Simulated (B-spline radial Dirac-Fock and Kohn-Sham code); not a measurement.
# What relativity does to the binding energies of Am⁶⁺

System: Am⁶⁺, configuration 1s2 2s2 2p6 3s2 3p6 3d10 4s2 4p6 4d10 4f14 5s2 5p6 5d10 5f3 6s2 6p6.

Both columns are ΔSCF binding energies of the configuration average from a radial atomic solver: non-relativistic Hartree-Fock with a point nucleus, and Dirac-Fock with a finite nucleus and the Coulomb interaction alone, averaged over the two j levels with weights 2j+1.

```
shell  Hartree-Fock (eV)  Dirac-Fock (eV)  shift (eV)  shift (%)
   1s           108091.4         125885.5   +17794.10     +16.46
   2s            19084.6          24022.3    +4937.71     +25.87
   2p            18460.6          20164.9    +1704.33      +9.23
   3s             4984.8           6259.4    +1274.67     +25.57
   3p             4678.4           5166.6     +488.27     +10.44
   3d             4111.9           4077.9      -33.97      -0.83
   4s             1379.0           1727.9     +348.83     +25.30
   4p             1234.9           1361.4     +126.48     +10.24
   4d              967.5            952.2      -15.26      -1.58
   4f              594.5            548.2      -46.29      -7.79
   5s              380.7            466.2      +85.47     +22.45
   5p              320.9            346.5      +25.61      +7.98
   5d              213.7            205.1       -8.56      -4.01
   5f              95.41            84.76      -10.64     -11.15
   6s              115.7            134.6      +18.86     +16.30
   6p              93.97            98.43       +4.47      +4.75
```

Relativity binds 1s, 2s, 2p, 3s, 3p, 4s, 4p, 5s, 5p, 6s, 6p more strongly, among those listed most of all 2s in relative terms, and 3d, 4d, 4f, 5d, 5f more weakly, because the contracted s and p shells screen the nucleus better.

Values without a named source are computed, but for edge energies of neutral atoms, which are taken from tables.
